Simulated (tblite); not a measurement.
Cost against size for one kind of job: GFN2-xTB Langevin dynamics, gas phase (tblite 0.8.0); work: Langevin dynamics, 2000 steps. Hardware: one thread of an Intel Xeon Platinum 8488C, no GPU, on a shared host. Other jobs ran on the host; a repeat could differ by tens of per cent or more. Peak memory is the resident size of the whole Python process, interpreter and libraries included.

```
species (SMILES)  atoms  electrons  wall time  peak memory
   C[BH2-][PH3+]     11         34          ?            ?
CC#CP(C)C(F)(F)F     15         78       16 s     0.19 GiB
[H]/N=C/OCC(=C)C     16         54          ?            ?
   C=CC(=O)N(C)C     16         54          ?            ?
 OC[C@@H]1CC=NC1     16         54      9.8 s     0.19 GiB
```

Q: Estimate the withheld figures.

A: `C[BH2-][PH3+]`: 5.4 s, 0.18 GiB; `[H]/N=C/OCC(=C)C`: 9.8 s, 0.18 GiB; `C=CC(=O)N(C)C`: 9.3 s, 0.18 GiB.

Q: Which species took longest, and how many times the shortest run?

A: `CC#CP(C)C(F)(F)F`, at 16 s: about 3 times the shortest (5.4 s).
